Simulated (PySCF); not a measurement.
The aim was a calculation of C4H3O (SMILES [c]1ccoc1), doublet, geometry from GFN2-xTB with SVWN5/cc-pVDZ in PySCF.

PySCF was given this input:
```python
from pyscf import gto, scf, dft

mol = gto.Mole()
mol.atom = '''
O     0.00320980    0.03712410    1.10077705
C    -0.00470459    1.13278412    0.30613156
C     0.00607725   -1.03890390    0.29073263
C    -0.00668530    0.73246643   -0.98335742
C     0.00019942   -0.67268721   -1.02298200
H    -0,00805670    2.09460371    0.77436666
H     0.01233026   -2.00397519    0.75783522
H     0.00072736   -1.30957797   -1.88156691
'''
mol.basis = 'cc-pvdz'
mol.spin = 1
mol.verbose = 4
mol.build()

mf = dft.UKS(mol)
mf.xc = 'lda,vwn'
mf.kernel()
mf.analyze()
```

What the program printed (banner, timings and long lists left out):

```
spin_pop of  4 C 3px      -0.00002
spin_pop of  4 C 3py       0.00086
spin_pop of  4 C 3pz       0.00021
spin_pop of  4 C 3dxy     -0.00003
spin_pop of  4 C 3dyz      0.00044
spin_pop of  4 C 3dz^2     0.00001
spin_pop of  4 C 3dxz     -0.00001
spin_pop of  4 C 3dx2-y2    0.00009
spin_pop of  5 H 1s       -0.00000
spin_pop of  5 H 2s       -0.00000
spin_pop of  5 H 2px      -0.00000
spin_pop of  5 H 2py      -0.00000
spin_pop of  5 H 2pz       0.00000
spin_pop of  6 H 1s        0.00760
spin_pop of  6 H 2s        0.00008
spin_pop of  6 H 2px      -0.00003
spin_pop of  6 H 2py       0.00001
spin_pop of  6 H 2pz       0.00003
spin_pop of  7 H 1s        0.01030
spin_pop of  7 H 2s        0.00011
spin_pop of  7 H 2px      -0.00000
spin_pop of  7 H 2py       0.00001
spin_pop of  7 H 2pz       0.00004
 ** Mulliken Spin Density (per atom)  **
spin density of  0 O =      0.05286
spin density of  1 C =      0.18297
spin density of  2 C =      0.00576
spin density of  3 C =      0.75971
spin density of  4 C =     -0.01945
spin density of  5 H =     -0.00000
spin density of  6 H =      0.00769
spin density of  7 H =      0.01046
 ** Mulliken pop alpha/beta on meta-lowdin orthogonal AOs **
 ** Mulliken pop       alpha | beta **
In total            18.00000 | 17.00000
 ** Mulliken atomic charges   ( Nelec_alpha | Nelec_beta ) **
charge of  0O =     -0.10425  (     4.07856      4.02570 )
charge of  1C =      0.81357  (     2.68470      2.50173 )
charge of  2C =     -0.02493  (     3.01534      3.00958 )
charge of  3C =      0.15735  (     3.30118      2.54147 )
charge of  4C =     -0.11397  (     3.04726      3.06671 )
charge of  5H =     -1.00000  (     1.00000      1.00000 )
charge of  6H =      0.13690  (     0.43539      0.42771 )
charge of  7H =      0.13533  (     0.43757      0.42711 )
Dipole moment(X, Y, Z, Debye): -0.07647, -3869792.94440, -9.77137
```

Problem. Diagnose this run.

Solution. A coordinate of atom 6 has a decimal comma. The run doesn't converge: `SCF not converged.`. Mend: use a decimal point.
```diff
-H    -0,00805670    2.09460371    0.77436666
+    H    -0.00805670    2.09460371    0.77436666
```
The mended run converges to -227.38501 Eh.
